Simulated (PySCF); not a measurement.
A species of formula C4H12Si has this rotational fingerprint, computed with PySCF 2.14.0, PBE0-D3(BJ)/def2-SVP geometry optimisation, gas phase:

| Item | Value |
| --- | --- |
| Rotational constants | A = 3081, B = 3078, C = 3078 MHz |
| Dipole components | \|μa\| = 0.00 D, \|μb\| = 0.00 D, \|μc\| = 0.00 D |
| Inertial defect | -164.00 u·Å² |

Task: Which candidate fits, each taken in the one conformer that was computed?
A. SiEt2H2, `[SiH2](CC)CC`
B. `[SiH3]C(C)(C)C`
C. `C[Si](C)(C)C`
D. `[CH3:1][CH2:2][SiH2:3][CH2:4][CH3:5]` with C1–C2–Si3–C4 180°, C2–Si3–C4–C5 180° (diethylsilane)

Result: C. It is C[Si](C)(C)C, a spherical top, point group Td. The candidates at the same level (rigid rotor, commonest isotopes):

| SMILES | A (MHz) | B (MHz) | C (MHz) | μa (D) | μb (D) | μc (D) | Δ (u·Å²) | point group | rotor |
| --- | --- | --- | --- | --- | --- | --- | --- | --- | --- |
| C[Si](C)(C)C | 3081 | 3078 | 3078 | 0.00 | 0.00 | 0.00 | -164.00 | Td | spherical top |
| [H][Si]([H])(CC)CC | 13270 | 1500 | 1417 | 0.00 | 0.86 | 0.01 | -18.50 | near C2v | near-prolate asymmetric top |
| CC[SiH2]CC | 13297 | 1500 | 1417 | 0.00 | 0.87 | 0.00 | -18.45 | C2v | near-prolate asymmetric top |
| CC(C)(C)[SiH3] | 4322 | 2820 | 2819 | 0.82 | 0.00 | 0.00 | -116.89 | – | – |

`[H][Si]([H])(CC)CC` has A 331 % too high; `CC[SiH2]CC` has A 332 % too high; `CC(C)(C)[SiH3]` has A 40 % too high. No structure here is proved a minimum.

Run times: 4 timed runs behind this (PBE0-D3(BJ)/def2-SVP geometry optimisation; inputs of 17 atoms) needed 32 to 63 s of wall time each, on one thread of Arm Neoverse V1 or Arm Neoverse V2 (where recorded). Some hosts were shared with other jobs, which can slow a run.
